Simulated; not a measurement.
Geometry (Å), basis def2-TZVP:
```xyz
2

Au     0.00000     0.00000    -0.39913
Cl     0.00000     0.00000     1.85479
```

Output of a run of the program:

```
Functional definition: wB97X-V
integrals: 0.03 GiB planned
624 factors; their error is unknown
integrals: 0.06 GiB planned
127 factors; integrals over basis functions are off by at most 2.5e-5 eV
mean field: 0.27 GiB planned
mean field evaluation 1: about -16213.2164 eV, gradient 1.9e1 eV
mean field evaluation 2: about -16213.5836 eV, gradient 1.6e1 eV
mean field evaluation 4: about -16213.9356 eV, gradient 9.1e-1 eV
mean field evaluation 8: about -16213.9957 eV, gradient 9.9e-2 eV
mean field evaluation 16: about -16213.9958 eV, gradient 4.4e-5 eV
mean field -16213.99579406 eV, -595.8533551906 hartree, gradient 4.4e-5 eV, S^2 0.000000; 0 other end points of the search recorded, 0 dependent functions left out
the calculation of the forces begins
reference -16213.99579233 eV, -595.8533551270 hartree; 18, 18 occupied and 59, 59 virtual orbitals, 624 factors
relax step   1: F+E_penalty+E_count = -16213.99579406 eV  Δ(F+E_penalty+E_count) = +0.000e0 eV  max|allowed force component| = 2.859e-1 eV/Å  Δτ_max = 0.0000 Å  (31 SCF iters, accepted)
these checks for a lower state are left out or cut short: starts, cluster_reference, orbital_swaps, neighbouring_geometries, increment
integrals: 0.03 GiB planned
624 factors; their error is unknown
integrals: 0.06 GiB planned
127 factors; integrals over basis functions are off by at most 2.4e-5 eV
mean field: 0.27 GiB planned
mean field -16213.99865561 eV, -595.8534603507 hartree, gradient 7.0e-5 eV, S^2 0.000000; 0 other end points of the search recorded, 0 dependent functions left out
the calculation of the forces begins
reference -16213.99865388 eV, -595.8534602872 hartree; 18, 18 occupied and 59, 59 virtual orbitals, 624 factors
relax step   2: F+E_penalty+E_count = -16213.99865561 eV  Δ(F+E_penalty+E_count) = -2.862e-3 eV  max|allowed force component| = 1.724e-2 eV/Å  Δτ_max = 0.0093 Å  (34 SCF iters, accepted)
these checks for a lower state are left out or cut short: starts, cluster_reference, orbital_swaps, neighbouring_geometries, increment
integrals: 0.03 GiB planned
624 factors; their error is unknown
integrals: 0.06 GiB planned
127 factors; integrals over basis functions are off by at most 2.4e-5 eV
mean field: 0.27 GiB planned
mean field -16213.99866549 eV, -595.8534607136 hartree, gradient 7.6e-5 eV, S^2 0.000000; 0 other end points of the search recorded, 0 dependent functions left out
the calculation of the forces begins
reference -16213.99866376 eV, -595.8534606502 hartree; 18, 18 occupied and 59, 59 virtual orbitals, 624 factors
relax step   3: F+E_penalty+E_count = -16213.99866549 eV  Δ(F+E_penalty+E_count) = -9.875e-6 eV  max|allowed force component| = 3.298e-4 eV/Å  Δτ_max = 0.0006 Å  (36 SCF iters, accepted)
integrals: 0.03 GiB planned
624 factors; their error is unknown
integrals: 0.06 GiB planned
127 factors; integrals over basis functions are off by at most 2.4e-5 eV
mean field: 0.27 GiB planned
mean field evaluation 32: about -16213.5910 eV, gradient 1.6e1 eV
mean field -16213.99866549 eV, -595.8534607136 hartree, gradient 7.6e-5 eV, S^2 0.000000; 1 other end points of the search recorded, 0 dependent functions left out
the calculation of the forces begins
reference -16213.99866376 eV, -595.8534606502 hartree; 18, 18 occupied and 59, 59 virtual orbitals, 624 factors
Total energy: -16213.99866376 eV, -595.8534606502 hartree
Atom 0 at    -0.000000     0.000000    -0.389224 Å, force    -0.000000     0.000000    -0.000330 eV/Å
Atom 1 at     0.000000    -0.000000     1.844881 Å, force    -0.000000    -0.000000     0.000330 eV/Å
Dipole moment:     0.000000     0.000000    -0.927736 e Å
```

Task: Write an input that produces this run.

Result: Several could match; the one computed here: 
Input:
```yaml
crystal:
  periodic: [false, false, false]
  atoms:
    - {symbol: Au, position_ang: [-0.00000000, -0.00000000, -0.39913160]}
    - {symbol: Cl, position_ang: [0.00000000, 0.00000000, 1.85478802]}
basis:
  gaussian:
    orbitals: def2-TZVP
hamiltonian:
  xc: {name: wB97X-V}
relax: {f_tol: 0.003, max_steps: 100}
```
